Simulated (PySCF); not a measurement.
## Removing the step error of a finite difference

System: HO3S, charge +1, singlet, at a GFN2-xTB geometry, atoms displaced at random by about 0.08 Å a coordinate. Level: B3LYP/cc-pVDZ, gradient in PySCF. Sums are taken with unrounded values, so a last digit can differ.

Central differences of the energy along z of atom 2 gave a gradient component of -0.107142 Eh/bohr at step 0.05 and -0.109581 Eh/bohr at step 0.2 (atomic units).

Q: Extrapolate to zero step.

A: The leading error of a symmetric difference goes as h², so A(h) = A0 + c h². Then c = (-0.109581 - (-0.107142))/(0.2² - 0.05²) = -0.0651 (atomic units) and A0 = -0.107142 - c × 0.05² = -0.106979 Eh/bohr. The analytic value from the same program and level (with grid response) is -0.106974 Eh/bohr: the smaller step missed it by -0.000168, the extrapolation by -0.000005.
